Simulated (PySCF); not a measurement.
Compound: C₄H₁₀OSi.
SMILES with atom numbers: `[CH3:1][SiH2:2][O:3][CH:4]1[CH2:5][CH2:6]1` (hydrogens: H7, H8, H9 on C1; H10, H11 on Si2; H12 on C4; H13, H14 on C5; H15, H16 on C6)

Cartesian coordinates in Å at the PBE0-D3(BJ)/def2-SVP level; atoms count from 1:
```
atom  x, y, z in Å
C1    -2.858   -0.436   -0.423
Si2   -1.389    0.241    0.500
O3    -0.038   -0.556   -0.086
C4     1.236   -0.331    0.414
C5     2.377   -0.460   -0.534
C6     1.989    0.897   -0.004
H7    -2.942   -1.523   -0.274
H8    -2.758   -0.244   -1.503
H9    -3.789    0.036   -0.073
H10   -1.515    0.000    1.974
H11   -1.249    1.717    0.283
H12    1.387   -0.690    1.441
H13    3.304   -0.923   -0.185
H14    2.112   -0.684   -1.570
H15    1.479    1.574   -0.695
H16    2.639    1.391    0.723
```

Method: core-valence-separated Tamm–Dancoff BHandHLYP/aug-pcX-1 (pcseg-1 on H, def2-SVPD on Si) in PySCF, non-relativistic, gas phase, PBE0-D3(BJ)/def2-SVP geometry. Absolute energies from this functional tend to lie a few eV below measured edges; no shift was applied.

Question: List the oxygen K-edge absorption lines.

Answer: 
| E (eV) | f | core hole on | main final orbital |
| --- | --- | --- | --- |
| 533.04 | 0.0134 | O3 | spread |
| 533.72 | 0.0077 | O3 | LUMO (59 %) |
| 534.18 | 0.0097 | O3 | LUMO+2 (39 %) |
| 534.27 | 0.0081 | O3 | LUMO+1 (52 %) |
| 534.53 | 0.0059 | O3 | LUMO+2 (38 %) |
| 534.67 | 0.0074 | O3 | LUMO+3 (30 %) |
| 534.97 | 0.0099 | O3 | spread |

The first line with a tenth or more of the strongest one's intensity is at 533.04 eV (f = 0.013), with the hole on O3 (silyl ether oxygen). It is also the strongest listed.

Question: List the carbon K-edge absorption lines.

Answer: 
```tsv
E (eV)	f	core hole on	main final orbital
285.13	0.0031	C1	LUMO (48 %)
285.74	0.0237	C5/C6	LUMO/LUMO+1 (2 roots, f summed)
285.82	0.0289	C1	LUMO+4 (50 %)
285.97	0.0304	C1	LUMO+6 (43 %)
286.04	0.0377	C5 + C6	spread (2 roots, f summed)
286.15	0.0107	C1	LUMO+8 (36 %)
286.54	0.0269	C5/C6	LUMO+2/LUMO+3 (2 roots, f summed)
286.65	0.0168	C1	spread
286.79	0.0063	C1	LUMO+5 (46 %)
286.92	0.0143	C5 + C6	spread (2 roots, f summed)
287.05	0.0276	C6	spread
287.10	0.0321	C5	spread
287.10	0.0280	C4	LUMO+2 (33 %)
287.24	0.0002	C1	LUMO+16 (34 %)
287.32	0.0012	C1	LUMO+2 (30 %)
```

The first line with a tenth or more of the strongest one's intensity is at 285.74 eV (f = 0.024, sum of 2), with the hole on C5/C6 (three-membered-ring carbon). The strongest listed is at 286.04 eV (f = 0.038, sum of 2; C5 + C6).

Roots within 0.03 eV whose holes lie on the same, on equivalent or on shared atoms are summed into one line, and the highest roots are left out, as the search may have cut off their partners. Final orbitals are the ground state's empty Kohn–Sham orbitals.

Question: What length of transition dipole belongs to the line at 533.04 eV?

Answer: From f = (2/3) ΔE |μ|² in atomic units, with ΔE = 19.589 Eh and f = 0.0134: |μ| = 0.032 au = 0.08 D.

The list ends where the root search ended, not at a threshold.

One conformer stands for the species.

The PySCF run behind this (16 atoms in its input) took 54 s on one thread (processor not recorded).
